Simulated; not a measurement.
Values are calculated unless marked as measured or tabulated.
All-electron atom: Ac+ in [Rn] 7s2 (the NIST ground configuration).

Code: a radial shooting solver on a logarithmic mesh with Libxc functionals. Model: scalar-relativistic Kohn-Sham, PBE, spin-unpolarised, spherical densities, point nucleus.

Energy parts (Ry):
| part | energy |
|---|---|
| total | -51407.3785 |
| kinetic | 59735.2140 |
| electron-nucleus | -129478.1668 |
| Hartree | 19224.7289 |
| exchange-correlation | -889.1546 |

Orbitals (lengths in bohr, moments of r in powers of bohr):
| orbital | occ. | eigenvalue (Ry) | <1/r> | <r> |
|---|---|---|---|---|
| 1s | 2 | -7874.046 | 116.0 | 0.01431 |
| 2s | 2 | -1454.023 | 27.31 | 0.06016 |
| 2p | 6 | -1220.455 | 23.16 | 0.05562 |
| 3s | 2 | -362.9824 | 10.09 | 0.1552 |
| 3p | 6 | -297.6052 | 8.908 | 0.1588 |
| 3d | 10 | -238.1507 | 8.296 | 0.1442 |
| 4s | 2 | -90.59012 | 4.385 | 0.3376 |
| 4p | 6 | -69.21784 | 3.884 | 0.3625 |
| 4d | 10 | -46.77619 | 3.506 | 0.3773 |
| 4f | 14 | -22.63294 | 3.154 | 0.3787 |
| 5s | 2 | -19.84040 | 1.944 | 0.7139 |
| 5p | 6 | -13.39774 | 1.679 | 0.8047 |
| 5d | 10 | -6.41490 | 1.372 | 0.9606 |
| 6s | 2 | -3.50346 | 0.8208 | 1.595 |
| 6p | 6 | -1.98615 | 0.6574 | 1.956 |
| 7s | 2 | -0.68135 | 0.3190 | 3.933 |
| 6d | 0 | -0.60398 | 0.4087 | 3.108 |
| 7p | 0 | -0.40756 | 0.2434 | 5.112 |

The highest occupied level is 7s at -9.270 eV. For comparison, the ionisation energy in NIST's Atomic Spectra Database is 11.75 eV (semi-empirical). In exact Kohn-Sham theory the highest level is minus the ionisation energy, but local and semilocal functionals leave it too shallow, through self-interaction and a potential that decays too fast; potentials with the right tail come closer. The density falls to 0.001 e/bohr^3 at r = 5.14 bohr.

Beside tabulated values, note that scalar-relativistic runs lack spin-orbit coupling.

Timing: the calculation behind this needed 0.18 s on one thread (processor not recorded).
